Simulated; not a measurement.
C$_{3}$H$_{3}$FOSe (`OC1(F)C=C[Se]1`). The species carries charge 0 and has multiplicity 1. All single points use the PBE0-D4/def2-TZVP geometry. It is one conformer, not always the lowest.

```xyz
9

O     0.364   -0.517    1.646
C     0.539   -0.298    0.327
F     1.550   -1.080   -0.144
C    -0.726   -0.354   -0.473
C    -0.797    0.867   -0.990
Se    0.794    1.655   -0.292
H     1.203   -0.402    2.107
H    -1.392   -1.205   -0.553
H    -1.534    1.335   -1.628
```

(1) What is the dipole moment at PBE/def2-TZVPP? (Best estimate.)

(2) And with r2SCAN, B3LYP, ωB97M-V? (Best estimate.)

(3) Give the Mulliken charges with PBE, ωB97M-V, r2SCAN in def2-TZVPP. (An estimate is asked.)

Results:

(1) Computed: 0.73 D, with components (-0.49, -0.16, 0.52) D in this frame, pointing from negative to positive charge.

(2) The program gave: r2SCAN 0.79 D, B3LYP 0.72 D, ωB97M-V 0.73 D.

(3) The program gave:
```json
{"atom": "O1", "PBE": "-0.22", "ωB97M-V": "-0.25", "r2SCAN": "-0.28"}
{"atom": "C2", "PBE": "0.28", "ωB97M-V": "0.29", "r2SCAN": "0.40"}
{"atom": "F3", "PBE": "-0.15", "ωB97M-V": "-0.18", "r2SCAN": "-0.19"}
{"atom": "C4", "PBE": "-0.17", "ωB97M-V": "-0.16", "r2SCAN": "-0.21"}
{"atom": "C5", "PBE": "-0.11", "ωB97M-V": "-0.15", "r2SCAN": "-0.09"}
{"atom": "Se6", "PBE": "-0.04", "ωB97M-V": "0.00", "r2SCAN": "-0.05"}
{"atom": "H7", "PBE": "0.21", "ωB97M-V": "0.20", "r2SCAN": "0.22"}
{"atom": "H8", "PBE": "0.11", "ωB97M-V": "0.13", "r2SCAN": "0.10"}
{"atom": "H9", "PBE": "0.10", "ωB97M-V": "0.13", "r2SCAN": "0.10"}
```

B3LYP here is the variant with VWN-RPA as its local correlation; programs differ in this.

Wall-clock times of runs on this molecule (9 atoms): PBE0-D4/def2-TZVPP single point, 1.3 s; B97M-V/def2-TZVPP single point, 3 s; wB97M-V/def2-TZVPP single point, 4 s; PBE0-D4/def2-TZVP relaxation, 14 s; PBE0-D4/def2-TZVP vibrational analysis, 72 s. They ran on 4 threads of AMD EPYC 9R45. The hosts were shared with other jobs. The program was a development build.
